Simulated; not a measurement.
Values are calculated unless marked as measured or tabulated.
Species: the scandium ion Sc3+. Configuration: [Ar].

Level of theory: non-relativistic Kohn-Sham, exchange-only r2SCAN, spin-polarised, spherical densities, point nucleus; meta-GGA in the generalised Kohn-Sham scheme (a radial shooting solver on a logarithmic mesh with Libxc functionals).

Energy parts (hartree):
total: -758.20908
kinetic: 758.20908
electron-nucleus: -1774.87482
Hartree: 295.77578
exchange: -37.31911

Orbitals (lengths in bohr, moments of r in powers of bohr):
orbital  occ.  eigenvalue (hartree)     <r^2>  <1/r>
1s          2             -162.5028  0.007276  20.53
2s          2             -18.70483    0.1406  4.270
2p          6             -15.59796    0.1172  4.185
3s          2              -3.19304     1.301  1.309
3p          6              -2.36620     1.498  1.199

The highest occupied level is 3p at -64.387 eV. The density falls to 0.001 e/bohr^3 at r = 2.72 bohr. Virial ratio -V/T = 2.00000. Summed over all electrons, <r^2> = 12.59 bohr^2, which gives a Langevin (diamagnetic) susceptibility term of -9.97 x 10^-6 cm^3/mol.

The calculation behind this needed 0.11 s (wall time) on one thread (processor not recorded).
